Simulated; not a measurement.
Results of a calculation; reference values are marked as such.
Pr2+, 57 electrons, occupied as [Xe] 4f3 (the NIST ground configuration). Code: a radial shooting solver on a logarithmic mesh with Libxc functionals. Model: scalar-relativistic Kohn-Sham, LDA (Slater exchange, Perdew-Wang correlation), spin-polarised, spherical densities, finite nucleus; open shells are filled with parallel spins first (spin-orbit coupling, left out, can overturn this in heavy ions); Fermi nuclear charge, rms radius 4.8919 fm.

Unscreened Slater integrals over Kohn-Sham orbitals (hartree). They are taken over the spin-up orbitals.

\begin{tabular}{lr}
integral & value \\ \hline
F0(4f,4f) & 0.83881 \\
F2(4f,4f) & 0.38114 \\
F4(4f,4f) & 0.23578 \\
F6(4f,4f) & 0.16869 \\
F0(4f,5p) & 0.59731 \\
F2(4f,5p) & 0.22652 \\
G2(4f,5p) & 0.13973 \\
G4(4f,5p) & 0.10360 \\
F0(4f,5s) & 0.66605 \\
G3(4f,5s) & 0.15153 \\
F0(4f,4d) & 0.99500 \\
F2(4f,4d) & 0.45693 \\
F4(4f,4d) & 0.28743 \\
G1(4f,4d) & 0.53702 \\
G3(4f,4d) & 0.33233 \\
G5(4f,4d) & 0.23363 \\
F0(5p,5p) & 0.51637 \\
F2(5p,5p) & 0.27796 \\
F0(5p,5s) & 0.55255 \\
G1(5p,5s) & 0.36882 \\
F0(5p,4d) & 0.64679 \\
F2(5p,4d) & 0.18213 \\
G1(5p,4d) & 0.051808 \\
G3(5p,4d) & 0.050172 \\
F0(5s,5s) & 0.59993 \\
F0(5s,4d) & 0.73448 \\
G2(5s,4d) & 0.080908 \\
F0(4d,4d) & 1.2373 \\
F2(4d,4d) & 0.62850 \\
F4(4d,4d) & 0.41981 \\
\end{tabular}

Derived for the open shells (J is the average intra-shell exchange parameter used in DFT+U). 4f: F4/F2 = 0.619, F6/F2 = 0.443, J = (286 F2 + 195 F4 + 250 F6)/6435 = 0.03064 hartree.

Run time: the run behind this took 0.22 s (wall time) on one thread of Arm Neoverse V2. The host was shared with other jobs.
